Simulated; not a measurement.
Energy difference 2 R1 → P1, each structure at its B3LYP-D3(BJ)/def2-SVP stationary point, reached from a drawn start (curvature not checked).
P1: C16H10F6O2 (SMILES FC1(F)C(F)(F)C(F)(Oc2ccccc2)C1(F)Oc1ccccc1), charge 0, multiplicity 1.
R1: C8H5F3O (SMILES FC(F)=C(F)Oc1ccccc1), charge 0, multiplicity 1.

P less R. No zero-point or thermal terms. One arrangement of each flexible species, with no search for the lowest.

Run with an electronic-structure code (Gaussian orbitals). All values are computed, each at the level named.

Total energies in hartree:

| structure | PBE/def2-TZVPP | B3LYP/def2-TZVPP | wB97M-V/def2-TZVPP |
|---|---|---|---|
| P1 | -1364.243909 | -1365.721747 | -1365.354711 |
| R1 | -682.093815 | -682.835703 | -682.636595 |

**Question.** Work out the reaction energy at each level in kcal/mol (1 hartree = 627.50947 kcal/mol), and say how far PBE/def2-TZVPP lies from wB97M-V/def2-TZVPP.

**Answer.** 
- PBE/def2-TZVPP: (-1364.243909) − 2 × (-682.093815) = -0.056279 hartree = -35.32 kcal/mol
- B3LYP/def2-TZVPP: (-1365.721747) − 2 × (-682.835703) = -0.050341 hartree = -31.59 kcal/mol
- wB97M-V/def2-TZVPP: (-1365.354711) − 2 × (-682.636595) = -0.081521 hartree = -51.16 kcal/mol
PBE/def2-TZVPP less wB97M-V/def2-TZVPP: 15.84 kcal/mol. wB97M-V/def2-TZVPP is the level counted from, a functional with errors of its own; no coupled-cluster or measured value stands here.

The program is a code for electronic structure.
